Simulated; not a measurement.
Trial structure: C2H9FSi2 (intended: SMILES CC[SiH2][SiH2]F), every atom displaced at random, sigma 0.45 A.

```xyz
14

C     -1.8843    -0.2875    -0.0176
C     -1.0427    -0.4931    -0.5736
Si    -0.3326     0.3242     0.6515
Si     2.5521     0.0650    -0.6162
F      2.3930    -1.4002     1.2895
H     -1.3141     0.9690    -1.4782
H     -2.3899     0.4012     1.1811
H     -2.8093    -0.8001     0.6110
H     -0.3184    -1.6223     1.2775
H     -0.4032    -0.9687    -1.2103
H      0.1988     1.2065     1.1692
H      0.2836     1.9543    -0.3979
H      1.9706     1.5584    -0.1415
H      3.0964    -0.9066    -1.7445
```
Charge 0, spin multiplicity 1.

Method: PBE/def2-TZVP, restricted.

After 110 energy evaluations the energy has fallen by 570.6 kcal/mol and it ends as a complex of C2H7FSi2 + H2 (closest contact H11···H13 3.2 Å), SMILES F[Si@H]1CC[SiH2]1.[H][H]. Against the start: No longer counted as bonds: C2–Si3 (1.63 → 2.67 Å), Si4–H13 (1.67 → 3.98 Å). Newly counted as bonds: C1–H7 (1.47 → 1.10 Å), C2–Si4 (3.64 → 1.90 Å), C2–H6 (1.74 → 1.10 Å), Si3–Si4 (3.16 → 2.35 Å), Si3–H9 (2.04 → 1.50 Å), Si4–F5 (2.41 → 1.63 Å), H12–H13 (1.75 → 0.75 Å). The end point (C1): minimum of the loosely bound pieces.

Final geometry:
```xyz
14

C     -1.4809    -0.4749     0.1909
C     -0.5229    -0.4745    -1.0459
Si    -0.2150    -0.0465     1.5758
Si     1.1082    -0.9019    -0.1639
F      1.3468    -2.5117    -0.0800
H     -0.4192     0.5471    -1.4505
H     -2.3498     0.1907     0.0869
H     -1.8641    -1.4910     0.3731
H     -0.4056    -0.6758     2.9219
H     -0.8484    -1.1195    -1.8758
H     -0.0674     1.4356     1.7575
H      1.8955     2.8087    -1.0632
H      1.4421     3.0461    -0.5120
H      2.3807    -0.3324    -0.7149
```

Another start of this set ends 26.5 kcal/mol lower at this level (the intended structure, SMILES CC[SiH2][SiH2]F; C1). On the way the run lingered on a plateau 48.2 kcal/mol above its end. Distances between the pieces and their soft modes are only loosely converged. Bonds are judged by distance (1.2 times the sum of covalent radii, 1.32 for bridging hydrogen, 1.5 where pieces are held stiffly; atoms across a flat four-ring of two O, N, S or halogen bridges, and doubly bridged s-block atoms, are not joined).

The first relaxation and Hessian took very roughly 17 core-minutes.
